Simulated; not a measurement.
Born–Oppenheimer molecular dynamics of H6N2OSi (10 atoms, charge 0, multiplicity 1). It starts at the highest image of a converged band. Of that band: Neighbouring images differ by up to 1.8 eV, so the band resolves the path poorly. A vibrational analysis at the climbing image gives one clearly imaginary mode, 1156i cm⁻¹: a first-order saddle point.

Computed with UKS PBE-D4/def2-SVP.

```json
{"ensemble": "NVE (velocity Verlet)", "time step": "0.5 fs", "steps asked": "200", "starting velocities drawn for": "100 K", "seed": "11588"}
```

First frame:

```xyz
10
Properties=species:S:1:pos:R:3
Si -0.154 0.265 -0.253
H 0.608 -0.938 -1.491
O -0.562 1.028 -1.595
H 0.163 -0.164 -1.902
N 1.129 0.776 0.744
N -1.238 -0.682 0.655
H 1.418 0.324 1.613
H 1.840 1.404 0.368
H -2.097 -1.042 0.238
H -1.106 -0.972 1.623
```

Question: What does the run give?

Answer: The run went to its last step.

- steps done: 200
- time covered: 100 fs
- mean temperature over the second half: 1067 K
- spread of the potential energy over the second half: 22.6 meV per atom
- mean potential energy of the second half above the start: -100.1 meV per atom

The conserved energy stayed within 0.68 meV per atom of its start (net change 0.28 meV per atom), so the integration is sound. The kinetic energy rose, since the run started high on the potential surface and went downhill. A run of 0.1 ps of so small a system gives no equilibrium averages. The orbitals stay closed-shell, which can raise the energy where a bond breaks towards radicals; this wasn't checked here.

Question: What happens to the structure?

Answer: Between its relaxed ends the band would form H2–H4 and break Si1–H2, O3–H4. These pairs go: H2–H4 0.98 → 2.02 Å, Si1–H2 1.89 → 1.47 Å, O3–H4 1.43 → 0.89 Å. In the last frame they stand as before the step (other bonds may differ from the relaxed reactants and products). It ends as one piece, H6N2OSi. Pairs count as bonded within 1.25 times the sum of covalent radii (0.12 Å more for H–H). The details hang on the random start.

Question: How do temperature and energy run in time?

Answer: 
| time (fs) | T (K) | potential energy less start (eV) | conserved less start (meV/atom) |
| --- | --- | --- | --- |
| 0.0 | 100 | 0.000 | 0.00 |
| 3.0 | 84 | 0.017 | 0.03 |
| 6.0 | 76 | 0.025 | 0.03 |
| 9.0 | 108 | -0.008 | 0.02 |
| 12.0 | 219 | -0.122 | 0.10 |
| 15.0 | 647 | -0.567 | -0.14 |
| 18.0 | 1030 | -0.963 | -0.13 |
| 21.0 | 984 | -0.914 | 0.06 |
| 24.0 | 1229 | -1.170 | -0.25 |
| 27.0 | 1116 | -1.047 | 0.35 |
| 30.0 | 1057 | -0.989 | 0.04 |
| 33.0 | 1245 | -1.187 | -0.25 |
| 36.0 | 1117 | -1.048 | 0.30 |
| 39.0 | 1199 | -1.136 | 0.06 |
| 42.0 | 1502 | -1.453 | -0.33 |
| 45.0 | 1354 | -1.295 | 0.23 |
| 48.0 | 1356 | -1.298 | -0.01 |
| 51.0 | 1330 | -1.275 | -0.29 |
| 54.0 | 779 | -0.698 | 0.43 |
| 57.0 | 789 | -0.714 | -0.14 |
| 60.0 | 665 | -0.584 | 0.01 |
| 63.0 | 667 | -0.583 | 0.29 |
| 66.0 | 996 | -0.930 | -0.29 |
| 69.0 | 921 | -0.848 | 0.06 |
| 72.0 | 1038 | -0.968 | 0.15 |
| 75.0 | 1234 | -1.176 | -0.29 |
| 78.0 | 1114 | -1.048 | 0.06 |
| 81.0 | 1236 | -1.172 | 0.23 |
| 84.0 | 1361 | -1.307 | -0.30 |
| 87.0 | 1145 | -1.081 | 0.03 |
| 90.0 | 1171 | -1.106 | 0.11 |
| 93.0 | 1140 | -1.078 | -0.23 |
| 96.0 | 1061 | -0.993 | 0.07 |
| 99.0 | 1236 | -1.177 | -0.24 |

Run time: 4.5 min on 2 threads of Intel(R) Xeon(R) Platinum 8488C (Sapphire Rapids) (shared host), peak memory 0.17 GiB.
